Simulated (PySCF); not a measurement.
Isomers of C3H4O2SSi.

All values: B3LYP/def2-SVPD (PySCF) at GFN2-xTB geometries, gas phase, one conformer each. Core orbitals are frozen in the response; Δα² is half the sum of the squared differences of the principal polarisabilities.

Problem. Rank by HOMO–LUMO gap, highest first.
A. `[O:1]=[C:2]=[CH:3][S:4][SiH2:5][CH:6]=[O:7]` with C2–C3–S4–Si5 -92°, C3–S4–Si5–C6 52°, S4–Si5–C6–O7 -99°
B. `O=c1occ([SiH3])s1`
C. `[O:1]=[CH:2][C:3](=[C:4]=[S:5])[O:6][SiH3:7]` with O1–C2–C3–C4 180°, C2–C3–O6–Si7 0°
D. `[O:1]=[C:2]1[CH2:3][S:4][SiH2:5][C:6]1=[O:7]` with O1–C2–C3–S4 -120°, C2–C3–S4–Si5 -29°, C3–S4–Si5–C6 3°, S4–Si5–C6–O7 -152°

Solution. B (5.87 eV), A (4.56 eV), D (3.77 eV), C (3.10 eV).

Problem. Rank by polarisability anisotropy Δα, highest first.
A. `[O:1]=[CH:2][C:3](=[C:4]=[S:5])[O:6][SiH3:7]` with O1–C2–C3–C4 180°, C2–C3–O6–Si7 0°
B. `[O:1]=[CH:2][Si@@H:3]1[CH2:4][C:5](=[S:6])[O:7]1` with O1–C2–Si3–C4 -127°
C. `[O:1]=[C:2]=[CH:3][S:4][SiH2:5][CH:6]=[O:7]` with C2–C3–S4–Si5 -92°, C3–S4–Si5–C6 52°, S4–Si5–C6–O7 -99°
D. `[O:1]=[C:2]1[CH2:3][S:4][SiH2:5][C:6]1=[O:7]` with O1–C2–C3–S4 -120°, C2–C3–S4–Si5 -29°, C3–S4–Si5–C6 3°, S4–Si5–C6–O7 -152°
E. `O=c1occ([SiH3])s1`

Solution. A (13.29 Å³), B (10.13 Å³), E (6.85 Å³), C (4.07 Å³), D (3.73 Å³).

All values together:

```
             SMILES  μ (D)  HOMO (eV)  LUMO (eV)  α (Å³)  Δα (Å³)
    O=C=CS[SiH2]C=O   2.21      -6.90      -2.34   13.23     4.07
  O=CC(=C=S)O[SiH3]   2.59      -6.61      -3.51   14.81    13.29
O=C[Si@@H]1CC(=S)O1   2.34      -6.59      -2.89   13.77    10.13
   O=C1CS[SiH2]C1=O   2.86      -6.82      -3.05   12.48     3.73
  O=c1occ([SiH3])s1   4.52      -6.93      -1.07   12.74     6.85
```

Conformers: `[O:1]=[C:2]=[CH:3][S:4][SiH2:5][CH:6]=[O:7]` with C2–C3–S4–Si5 -92°, C3–S4–Si5–C6 52°, S4–Si5–C6–O7 -99°; `[O:1]=[CH:2][C:3](=[C:4]=[S:5])[O:6][SiH3:7]` with O1–C2–C3–C4 180°, C2–C3–O6–Si7 0°; `[O:1]=[CH:2][Si@@H:3]1[CH2:4][C:5](=[S:6])[O:7]1` with O1–C2–Si3–C4 -127°; `[O:1]=[C:2]1[CH2:3][S:4][SiH2:5][C:6]1=[O:7]` with O1–C2–C3–S4 -120°, C2–C3–S4–Si5 -29°, C3–S4–Si5–C6 3°, S4–Si5–C6–O7 -152°.

Time and hardware: 5 timed runs behind this (TDDFT B3LYP/def2-SVPD; inputs of 11 atoms) needed 65 s to 1.7 min of wall time each (median 80 s), on one thread of Intel Xeon at 2.5 GHz. The hosts were shared, so the times are rough.
